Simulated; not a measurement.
I4+, configuration [Kr] 4d9.5 5s2 5p1 6s0.5 (fractional occupations, a model configuration).

Method: Dirac Kohn-Sham, XLYP, spin-unpolarised, spherical densities, finite nucleus; open shells are shared between the two j in proportion to 2j + 1; Fermi nuclear charge, rms radius 4.75 fm; computed with a radial shooting solver on a logarithmic mesh with Libxc functionals.

Energy parts (Ry):
part                        energy
total                 -14230.14315
kinetic                15083.82524
electron-nucleus      -34394.93742
Hartree                 5443.20469
exchange-correlation    -362.23567

Orbitals (lengths in bohr, moments of r in powers of bohr; <r^-3> diverges for s and p1/2):
1s1/2: occ. 2; eigenvalue (Ry) -2426.918; <1/r> 56.84; <r^2> 0.001005
2s1/2: occ. 2; eigenvalue (Ry) -378.1833; <1/r> 13.27; <r^2> 0.01613
2p1/2: occ. 2; eigenvalue (Ry) -355.1119; <1/r> 13.25; <r^2> 0.01192
2p3/2: occ. 4; eigenvalue (Ry) -333.1411; <1/r> 12.22; <r^2> 0.01321; <r^-3> 5233
3s1/2: occ. 2; eigenvalue (Ry) -79.42692; <1/r> 4.730; <r^2> 0.1127
3p1/2: occ. 2; eigenvalue (Ry) -69.88443; <1/r> 4.642; <r^2> 0.1074
3p3/2: occ. 4; eigenvalue (Ry) -65.74903; <1/r> 4.387; <r^2> 0.1155; <r^-3> 1007
3d3/2: occ. 4; eigenvalue (Ry) -48.92699; <1/r> 4.242; <r^2> 0.09715; <r^-3> 161.1
3d5/2: occ. 6; eigenvalue (Ry) -48.05701; <1/r> 4.177; <r^2> 0.09949; <r^-3> 149.0
4s1/2: occ. 2; eigenvalue (Ry) -17.05522; <1/r> 1.910; <r^2> 0.6138
4p1/2: occ. 2; eigenvalue (Ry) -13.71243; <1/r> 1.801; <r^2> 0.6725
4p3/2: occ. 4; eigenvalue (Ry) -12.89557; <1/r> 1.719; <r^2> 0.7213; <r^-3> 199.2
4d3/2: occ. 3.8; eigenvalue (Ry) -7.49714; <1/r> 1.479; <r^2> 0.9367; <r^-3> 24.74
4d5/2: occ. 5.7; eigenvalue (Ry) -7.36625; <1/r> 1.459; <r^2> 0.9583; <r^-3> 22.69
5s1/2: occ. 2; eigenvalue (Ry) -4.46938; <1/r> 0.7527; <r^2> 3.431
5p1/2: occ. 0.333333; eigenvalue (Ry) -3.57972; <1/r> 0.6719; <r^2> 4.245
5p3/2: occ. 0.666667; eigenvalue (Ry) -3.45225; <1/r> 0.6484; <r^2> 4.512; <r^-3> 31.28
5d3/2: occ. 0; eigenvalue (Ry) -2.20855; <1/r> 0.4987; <r^2> 7.533; <r^-3> 3.107
5d5/2: occ. 0; eigenvalue (Ry) -2.19213; <1/r> 0.4947; <r^2> 7.650; <r^-3> 2.879
6s1/2: occ. 0.5; eigenvalue (Ry) -1.92912; <1/r> 0.3703; <r^2> 14.01
6p1/2: occ. 0; eigenvalue (Ry) -1.63215; <1/r> 0.3341; <r^2> 17.37
6p3/2: occ. 0; eigenvalue (Ry) -1.59418; <1/r> 0.3261; <r^2> 18.15; <r^-3> 9.413

The highest occupied level is 6s1/2 at -26.247 eV. The configuration is held as typed, so some empty levels lie below it. The electron density at the nucleus is 2.492e+05 e/bohr^3.

Time and hardware: the run behind this took 0.13 s (wall time) on one thread (processor not recorded).
